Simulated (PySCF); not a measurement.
Predicted microwave data (PBE0/pcSseg-1 in PySCF (dipole) on a GFN2-xTB geometry, gas phase) for one isomer of C6H12P2:

- Rotational constants: A = 1610, B = 1331, C = 936.1 MHz
- Dipole components: |μa| = 0.65 D, |μb| = 0.12 D, |μc| = 0.33 D
- Inertial defect: -153.63 u·Å²
- κ: 0.17

Question: Which candidate fits, each taken in the one conformer that was computed?
A. `[CH2:1]=[CH:2]/[C:3]([CH3:4])=[P:5]/[P:6]([CH3:7])[CH3:8]` with C1–C2–C3–C4 -2°, C3–P5–P6–C7 90°
B. `[CH3:1][P:2]([PH2:3])[C:4]1=[CH:5][CH2:6][CH2:7][CH2:8]1` with C1–P2–P3–H 175° and 83°, C1–P2–C4–C5 115°, C4–C5–C6–C7 -12°, C5–C6–C7–C8 18°, C6–C7–C8–C4 -18°, P2–C4–C8–C7 -165°
C. `[CH:1]#[C:2][P:3]([PH2:4])[C:5]([CH3:6])([CH3:7])[CH3:8]` with C2–P3–P4–H -161° and -69°
D. `[CH3:1][C:2]#[C:3][P:4]([CH2:5][CH3:6])[CH2:7][PH2:8]` with C3–P4–C5–C6 72°, C3–P4–C7–P8 -76°, P4–C7–P8–H -45° and 47°

Answer: C. It is C#CP(P)C(C)(C)C, an asymmetric top, point group C1. The candidates at the same level (rigid rotor, commonest isotopes):

```tsv
SMILES	A (MHz)	B (MHz)	C (MHz)	μa (D)	μb (D)	μc (D)	Δ (u·Å²)	point group	rotor
C#CP(P)C(C)(C)C	1610	1331	936.1	0.65	0.12	0.33	-153.63	C1	asymmetric top
C=C/C(C)=P/P(C)C	3215	736.0	669.6	0.06	0.97	0.59	-89.06	C1	near-prolate asymmetric top
CC#CP(CC)CP	1320	1008	612.7	1.76	0.64	0.98	-59.13	C1	asymmetric top
CP(P)C1=CCCC1	2533	915.6	741.4	0.73	0.36	0.42	-69.79	C1	asymmetric top
```

`CC#CP(CC)CP` has C 35 % too low; `C=C/C(C)=P/P(C)C` has A 100 % too high; `CP(P)C1=CCCC1` has A 57 % too high. No structure here is proved a minimum.

Time and hardware: 4 timed runs behind this (PBE0/pcSseg-1 NMR shielding; inputs of 20 atoms) needed 38 s to 1.9 min of wall time each, on one thread of Arm Neoverse V1 (where recorded). Some hosts were shared with other jobs, which can slow a run.
